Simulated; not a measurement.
Reactions of FGeH₅O₂Si (`O[SiH](F)[O][GeH3]`).

Computed with an electronic-structure code on PBE0-D4/def2-TZVP structures; ΔE is electronic, products minus reactants. CCSD(T)/CBS adds triple-zeta CCSD(T) − MP2 to the extrapolated MP2 energy (def2 sets, frozen cores). This one scheme is used for every species, atoms too. DFT in def2-TZVPP. Open shells (•) are unrestricted, without spin–orbit coupling. Spin–orbit coupling would lower the free atoms: a little for F, O, Si; clearly for Ge. For Ge, Se outer-core shells are correlated without core-valence functions, so the limit isn't a true one: a few kJ/mol of doubt a bond, and 10 to 20 or more in all where bonds break to atoms. Scalar relativity is left out up to krypton. One conformer a species, not always the lowest.

```csv
reaction,MP2/CBS(def2) (kJ/mol),HF/CBS(def2) (kJ/mol),ωB97M-V (kJ/mol)
`O[SiH](F)[O][GeH3]` + CH₃SH → `CS[SiH](O)F` + `[OH][GeH3]`,72,102,75
`O[SiH](F)[O][GeH3]` + H–F → `F[SiH](F)[O][GeH3]` + H₂O,-41,-51,-43
`O[SiH](F)[O][GeH3]` + `O=CC(O)F` → `O[C@@H](F)[Si@H](O)F` + `O=C[O][GeH3]`,114,133,104
`O[SiH](F)[O][GeH3]` + `[SiH3]S` → `[SiH3][S][GeH3]` + `O[SiH](O)F`,-18,7,-11
`O[SiH](F)[O][GeH3]` + HCl → `O[SiH](Cl)[O][GeH3]` + H–F,42,68,50
`O[SiH](F)[O][GeH3]` + `C=N` → `C=N[SiH](O)F` + `[OH][GeH3]`,86,97,86
`O[SiH](F)[O][GeH3]` + H₂ → `F[SiH2][O][GeH3]` + H₂O,107,99,106
`O[SiH](F)[O][GeH3]` → F• + Ge• + 5 H• + 2 O• + Si•,3723,2636,3609
`O[SiH](F)[O][GeH3]` + `C[Se][GeH3]` → `[GeH3][Se][GeH3]` + `CO[SiH](O)F`,31,29,25
`O[SiH](F)[O][GeH3]` + `CC=N` → `C/C=[N]\[GeH3]` + `O[SiH](O)F`,43,67,49
```

Task: Give the CCSD(T)/CBS values in the same order. (Estimate.)

Result: the program gave: 76, -42, 113, -13, 48, 89, 103, 3645, 28, 47 kJ/mol.

Largest T1 diagnostic: 0.015, for `O=C[O][GeH3]`.

Wall-clock times of runs on species here (2 to 11 atoms): PBE0-D4/def2-TZVPP single point (24 runs), 0.05 to 7 s each on 2 to 4 threads; CCSD(T)/def2-TZVPP single point (24 runs), 0.1 s to 6.3 min each on 2 to 4 threads, plus one NVIDIA H100 GPU for one of the runs. They ran on various Arm Neoverse and Intel Xeon processors (where recorded). Some hosts and some GPUs were shared with other jobs. The program was a development build.
